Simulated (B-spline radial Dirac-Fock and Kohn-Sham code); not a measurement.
**Elastic scattering of 50 eV electrons by neutral protactinium**

These are calculated numbers from an atomic code on a B-spline grid; the model is relativistic (Dirac) partial waves in the static field of the Dirac-Fock atom with Furness-McCarthy exchange, without polarisation or absorption potentials. Below a few hundred eV the neglected polarisation potential matters, most of all at small angles.

```
θ (°)  dσ/dΩ (a₀²/sr)  Sherman function
    0             219             0.000
    1             218             0.001
    2             214             0.002
    3             209             0.002
    5             194             0.004
    7             174             0.006
   10             137             0.010
   15            79.4             0.019
   20            38.6             0.033
   25            16.3             0.056
   30            6.27             0.077
   40            1.25            -0.120
   50           0.531            -0.566
   60           0.145            -0.594
   70           0.330             0.610
   80           0.502             0.604
   90           0.167             0.846
  100           0.207            -0.747
  110            1.44            -0.253
  120            2.77            -0.130
  130            2.36            -0.083
  140           0.579            -0.056
  150           0.429             0.059
  160            4.08             0.000
  170            9.58            -0.002
  180            12.2             0.000
```

The total elastic cross section is 60.8 a₀², the first transport cross section 20.6 a₀² and the second, weighted with (3/2) sin²θ, 15.3 a₀². The mean deflection is ⟨1 − cos θ⟩ = 0.339, and 17 % of the collisions scatter beyond 90°.

On this grid of angles the cross section has minima near 60°, 90°, 150°, from interference among the few low partial waves with large phase shifts.
